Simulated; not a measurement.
Born–Oppenheimer molecular dynamics of CH$_{10}$BNOSi$_{2}$ (16 atoms, charge 0, multiplicity 1). It starts from a relaxed structure.

The calculation used RKS PBE0-D4/STO-3G.

```
ensemble                      : NVE (velocity Verlet)
time step                     : 0.5 fs
steps asked                   : 100
starting velocities drawn for : 300 K
masses                        : H 2.014 u
seed                          : 962284
```

Frames 1 fs apart, positions in Å.

Velocities at 20.0 fs (Å/ps):

```
B -1.52 0.83 -2.54
Si 0.24 1.92 1.11
N 0.50 3.56 -0.89
O 1.18 -7.72 5.33
C 6.75 -1.59 1.79
Si -3.10 1.27 -2.30
H -2.86 9.57 1.18
H -11.46 8.51 3.03
H -4.39 -9.48 -8.73
H 8.83 5.88 0.39
H -1.77 -10.43 -3.21
H -5.56 2.64 0.14
H -0.91 -18.49 -4.99
H 1.98 15.78 -8.14
H 11.07 -7.11 8.61
H -0.04 0.18 -4.76
```

```xyz
16
Properties=species:S:1:pos:R:3 time_fs=20.0 energy_less_start_eV=0.211 T=184
B -1.830 -1.095 -0.192
Si 0.046 -0.714 0.075
N 0.980 -1.987 -0.792
O 0.373 -0.712 1.781
C 0.619 0.860 -0.721
Si 0.108 2.380 0.210
H -2.622 -0.327 -0.563
H -2.208 -2.184 0.038
H 1.966 -1.690 -0.680
H 0.836 -2.886 -0.248
H -0.013 -1.610 2.077
H 1.696 0.848 -0.869
H 0.143 0.879 -1.720
H 0.999 2.622 1.340
H -1.189 2.175 0.686
H 0.095 3.532 -0.656
16
Properties=species:S:1:pos:R:3 time_fs=21.0 energy_less_start_eV=0.219 T=180
B -1.832 -1.094 -0.194
Si 0.046 -0.712 0.077
N 0.980 -1.984 -0.793
O 0.374 -0.719 1.786
C 0.626 0.858 -0.719
Si 0.105 2.381 0.208
H -2.625 -0.317 -0.562
H -2.219 -2.175 0.041
H 1.964 -1.701 -0.688
H 0.846 -2.880 -0.248
H -0.015 -1.619 2.074
H 1.691 0.851 -0.870
H 0.143 0.861 -1.724
H 1.001 2.638 1.331
H -1.181 2.168 0.696
H 0.095 3.533 -0.660
16
Properties=species:S:1:pos:R:3 time_fs=22.0 energy_less_start_eV=0.212 T=183
B -1.834 -1.094 -0.197
Si 0.047 -0.711 0.078
N 0.978 -1.980 -0.793
O 0.376 -0.727 1.791
C 0.631 0.857 -0.718
Si 0.103 2.383 0.205
H -2.628 -0.307 -0.561
H -2.232 -2.167 0.044
H 1.967 -1.713 -0.696
H 0.860 -2.872 -0.250
H -0.016 -1.629 2.070
H 1.690 0.853 -0.871
H 0.145 0.843 -1.725
H 1.001 2.653 1.320
H -1.180 2.160 0.709
H 0.095 3.533 -0.665
16
Properties=species:S:1:pos:R:3 time_fs=23.0 energy_less_start_eV=0.190 T=195
B -1.837 -1.094 -0.199
Si 0.048 -0.709 0.079
N 0.976 -1.976 -0.793
O 0.377 -0.735 1.796
C 0.636 0.856 -0.717
Si 0.101 2.385 0.203
H -2.631 -0.296 -0.560
H -2.245 -2.159 0.047
H 1.975 -1.726 -0.702
H 0.875 -2.865 -0.252
H -0.017 -1.637 2.067
H 1.693 0.855 -0.872
H 0.150 0.826 -1.722
H 1.000 2.668 1.308
H -1.185 2.152 0.724
H 0.095 3.534 -0.669
16
Properties=species:S:1:pos:R:3 time_fs=24.0 energy_less_start_eV=0.169 T=207
B -1.839 -1.093 -0.202
Si 0.049 -0.708 0.080
N 0.973 -1.972 -0.793
O 0.378 -0.742 1.800
C 0.639 0.854 -0.716
Si 0.099 2.386 0.201
H -2.632 -0.287 -0.558
H -2.259 -2.151 0.051
H 1.987 -1.740 -0.709
H 0.892 -2.859 -0.255
H -0.018 -1.644 2.064
H 1.701 0.857 -0.875
H 0.158 0.811 -1.716
H 0.998 2.683 1.296
H -1.194 2.144 0.741
H 0.094 3.536 -0.674
16
Properties=species:S:1:pos:R:3 time_fs=25.0 energy_less_start_eV=0.169 T=207
B -1.843 -1.093 -0.205
Si 0.050 -0.707 0.081
N 0.969 -1.968 -0.793
O 0.379 -0.750 1.804
C 0.641 0.853 -0.716
Si 0.098 2.388 0.198
H -2.632 -0.279 -0.556
H -2.273 -2.145 0.054
H 2.001 -1.753 -0.715
H 0.908 -2.856 -0.258
H -0.019 -1.651 2.061
H 1.713 0.858 -0.878
H 0.168 0.797 -1.707
H 0.996 2.696 1.282
H -1.207 2.137 0.758
H 0.093 3.537 -0.678
16
Properties=species:S:1:pos:R:3 time_fs=26.0 energy_less_start_eV=0.199 T=190
B -1.847 -1.091 -0.207
Si 0.052 -0.706 0.082
N 0.966 -1.963 -0.793
O 0.380 -0.757 1.807
C 0.643 0.853 -0.715
Si 0.097 2.390 0.195
H -2.630 -0.272 -0.554
H -2.288 -2.140 0.057
H 2.012 -1.766 -0.722
H 0.924 -2.855 -0.259
H -0.021 -1.658 2.059
H 1.726 0.859 -0.881
H 0.178 0.785 -1.698
H 0.994 2.710 1.270
H -1.220 2.131 0.775
H 0.091 3.538 -0.682
16
Properties=species:S:1:pos:R:3 time_fs=27.0 energy_less_start_eV=0.250 T=162
B -1.851 -1.090 -0.210
Si 0.054 -0.706 0.084
N 0.963 -1.959 -0.792
O 0.381 -0.764 1.810
C 0.644 0.852 -0.715
Si 0.096 2.392 0.193
H -2.627 -0.266 -0.551
H -2.303 -2.136 0.061
H 2.020 -1.778 -0.730
H 0.938 -2.857 -0.260
H -0.022 -1.665 2.057
H 1.739 0.860 -0.883
H 0.189 0.775 -1.691
H 0.993 2.722 1.258
H -1.231 2.126 0.791
H 0.087 3.539 -0.686
16
Properties=species:S:1:pos:R:3 time_fs=28.0 energy_less_start_eV=0.301 T=134
B -1.856 -1.088 -0.212
Si 0.056 -0.706 0.085
N 0.962 -1.954 -0.792
O 0.382 -0.771 1.812
C 0.646 0.852 -0.713
Si 0.094 2.394 0.190
H -2.622 -0.261 -0.549
H -2.317 -2.133 0.064
H 2.023 -1.788 -0.739
H 0.950 -2.862 -0.261
H -0.024 -1.672 2.055
H 1.749 0.860 -0.884
H 0.198 0.768 -1.686
H 0.994 2.735 1.247
H -1.239 2.123 0.805
H 0.083 3.539 -0.691
16
Properties=species:S:1:pos:R:3 time_fs=29.0 energy_less_start_eV=0.332 T=117
B -1.860 -1.086 -0.214
Si 0.058 -0.706 0.087
N 0.961 -1.951 -0.791
O 0.383 -0.778 1.814
C 0.649 0.852 -0.711
Si 0.092 2.395 0.188
H -2.617 -0.257 -0.547
H -2.332 -2.129 0.067
H 2.021 -1.796 -0.749
H 0.958 -2.867 -0.262
H -0.026 -1.680 2.054
H 1.755 0.859 -0.884
H 0.206 0.763 -1.686
H 0.995 2.747 1.237
H -1.242 2.121 0.815
H 0.077 3.540 -0.695
16
Properties=species:S:1:pos:R:3 time_fs=30.0 energy_less_start_eV=0.336 T=115
B -1.865 -1.084 -0.216
Si 0.060 -0.706 0.089
N 0.962 -1.948 -0.790
O 0.383 -0.784 1.815
C 0.653 0.853 -0.709
Si 0.090 2.397 0.185
H -2.612 -0.252 -0.546
H -2.345 -2.126 0.069
H 2.013 -1.800 -0.761
H 0.963 -2.871 -0.264
H -0.028 -1.687 2.054
H 1.756 0.858 -0.882
H 0.213 0.759 -1.689
H 0.998 2.758 1.230
H -1.241 2.122 0.823
H 0.069 3.540 -0.699
16
Properties=species:S:1:pos:R:3 time_fs=31.0 energy_less_start_eV=0.319 T=124
B -1.869 -1.083 -0.217
Si 0.062 -0.707 0.092
N 0.964 -1.946 -0.789
O 0.384 -0.791 1.815
C 0.657 0.853 -0.706
Si 0.087 2.399 0.183
H -2.607 -0.246 -0.545
H -2.358 -2.121 0.070
H 2.003 -1.802 -0.773
H 0.965 -2.874 -0.267
H -0.030 -1.694 2.053
H 1.753 0.857 -0.878
H 0.218 0.759 -1.696
H 1.002 2.769 1.224
H -1.234 2.126 0.827
H 0.060 3.540 -0.704
```

Of the whole run (50 fs, mean temperature of the second half 154 K): The conserved energy stayed within 0.073 meV per atom of its start (net change 0.033 meV per atom), so the integration is sound. A run of 0.05 ps of so small a system gives no equilibrium averages. Limits of this set-up: minimal basis.

The run took 4.3 min on 1 thread of Arm Neoverse V2, with other jobs on the host, peak memory 0.23 GiB.
